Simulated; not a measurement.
A geometry optimisation was started from the structure below. C5H11Si (intended: SMILES C=[C][Si](C)(C)C), torsions set: C1-C2-Si3-C4 = -60 deg, C4-Si3-C5-H12 = 0 deg.

```xyz
17

C      2.1434     1.9005    -0.3399
C      1.0276     1.2709    -0.1758
Si    -0.2102    -0.0716     0.0236
C     -0.1533    -1.1625    -1.5387
C      0.2610    -1.0936     1.5650
C     -1.9878     0.6051     0.2703
H      2.2065     2.9846    -0.3699
H      3.1071     1.4068    -0.4661
H     -0.9470    -1.9036    -1.5318
H      0.7908    -1.6926    -1.6130
H     -0.2671    -0.5676    -2.4390
H      0.4832    -2.1231     1.3021
H      1.1405    -0.6829     2.0518
H     -0.5428    -1.1060     2.2953
H     -2.2359     1.3432    -0.4864
H     -2.7271    -0.1891     0.2120
H     -2.0893     1.0815     1.2408
```
Charge 0, spin multiplicity 2.

Task: Does this structure survive relaxation with PBE0/def2-TZVP, unrestricted as run, and what comes out?

Result: After 41 energy evaluations the energy has fallen by 3.31 kcal/mol and the intended bonds are there. The end point (Cs): minimum. The set torsions now read 0, 60°.

Final geometry:
```xyz
17

C      2.1108     1.8922    -0.4437
C      1.1201     1.1615    -0.0167
Si    -0.1800    -0.1243     0.0892
C     -0.1631    -1.1970    -1.4527
C      0.1651    -1.1775     1.5988
C     -1.8369     0.7344     0.2460
H      2.5162     2.7280     0.1307
H      2.5985     1.7121    -1.4068
H     -0.9387    -1.9665    -1.3916
H      0.8001    -1.6986    -1.5738
H     -0.3496    -0.6015    -2.3496
H      1.1434    -1.6587     1.5260
H      0.1533    -0.5752     2.5101
H     -0.5902    -1.9621     1.7007
H     -2.0301     1.3747    -0.6181
H     -2.6454     0.0005     0.3096
H     -1.8740     1.3581     1.1421
```

At the end point <S²> = 0.76. Bonds are judged by distance (1.2 times the sum of covalent radii, 1.32 for bridging hydrogen, 1.5 where pieces are held stiffly; atoms across a flat four-ring of two O, N, S or halogen bridges, and doubly bridged s-block atoms, are not joined).
